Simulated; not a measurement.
Question: Excited configurations of neutral protactinium: one electron is placed in a higher orbital outside [Rn] 5f2 7s2. The ground configuration is [Rn] 5f2 6d1 7s2. Method: scalar-relativistic Kohn-Sham, PBEsol, spin-unpolarised, spherical densities, finite nucleus; Fermi nuclear charge, rms radius 5.6995 fm; computed with a radial shooting solver on a logarithmic mesh with Libxc functionals. Excitation = E - E(ground); binding = E(ion) - E, where the ion is the core of charge +1; n* = 1/sqrt(2 binding) in atomic units, and the quantum defect is n - n*.

outer orbital  excitation (eV)  binding (eV)     n*  quantum defect  eigenvalue (eV)  <r> (bohr)
7p                       1.635         3.786  1.896           5.104           -1.960       5.549
7d                       3.934         1.487  3.025           3.975           -0.716       11.41
7f                       4.769         0.651  4.570           2.430           -0.360       28.15

Estimate the row for 6f.

Answer: excitation (eV) 4.495; binding (eV) 0.925; n* 3.835; quantum defect 2.165; eigenvalue (eV) -0.420; <r> (bohr) 16.75. The Delta-SCF ionisation energy is 5.420 eV (NIST Atomic Spectra Database: 5.9 eV, semi-empirical). Self-interaction in the functional shifts the binding energies and quantum defects, so they are the method's values and not measured ones. Spin polarisation and multiplet splitting are left out, so open shells lie too high by an amount that depends on their filling. Spin-orbit splitting is averaged out at the scalar-relativistic level.

Beside tabulated values, note that spin-unpolarised runs miss the spin-polarisation part of the exchange energy of open shells, and scalar-relativistic runs lack spin-orbit coupling.

Time and hardware: 6 timed runs behind this needed 0.18 to 0.27 s of wall time each (median 0.2 s), on one thread (processor not recorded).
